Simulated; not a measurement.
PBE exchange is replaced step by step with exact exchange (0 % is PBE, 25 % PBE0; no dispersion term), basis def2-SVP. System: cyclo-(Cl2SiNMe)2 (C₂H₆Cl₄N₂Si₂). The state is a singlet with charge 0. Geometry: PBE-D4/def2-SVP.

Geometry of the singlet:

Cartesian coordinates in Å:
```
Si -0.872 0.844 0.295
Cl -1.968 1.990 -1.034
Cl -1.515 1.383 2.184
N -0.849 -0.870 -0.025
C -1.871 -1.895 -0.091
Si 0.871 -0.842 -0.310
Cl 1.998 -2.016 0.965
Cl 1.474 -1.340 -2.225
N 0.857 0.861 0.063
C 1.869 1.896 0.102
H -2.642 -1.734 0.690
H -1.430 -2.897 0.090
H -2.383 -1.922 -1.078
H 1.642 2.638 0.896
H 1.958 2.443 -0.862
H 2.862 1.462 0.340
```

| exact exchange (%) | HOMO (eV) | LUMO (eV) | gap (eV) |
| --- | --- | --- | --- |
| 0 | -5.72 | -1.21 | 4.50 |
| 5 | -6.00 | -1.03 | 4.97 |
| 10 | -6.29 | -0.85 | 5.44 |
| 15 | -6.58 | -0.66 | 5.92 |
| 25 | -7.17 | -0.29 | 6.88 |
| 50 | -8.65 | 0.65 | 9.30 |

Fit a straight line to the column «gap (eV)» against the share of exact exchange and predict its value at 35 %.

With x = exact exchange (%) and y = gap (eV): mean x = 17.5, mean y = 6.168; Σ(x − x̄)(y − ȳ) = 157.4, Σ(x − x̄)² = 1638; slope b = 0.09609, intercept a = ȳ − b·x̄ = 4.486. The residuals of the fitted rows reach 0.01. At x = 35 the line gives 4.486 + (0.09609 × 35) = 7.85; the run gave 7.84, 0.01 less than the line.

Timing: 7 timed runs behind this (inputs of 16 atoms) needed 4.5 to 8.5 s of wall time each (median 7 s), on 2 threads of AMD EPYC 7R13. For example: PBE-D4/def2-SVP single point, 4.5 s. Launch command: `dft run in.yaml --threads 2 --pin off --events-out ev --progress --plain --max-ram 20480MiB --backend cpu`. The hosts were shared, and the program was a development build.
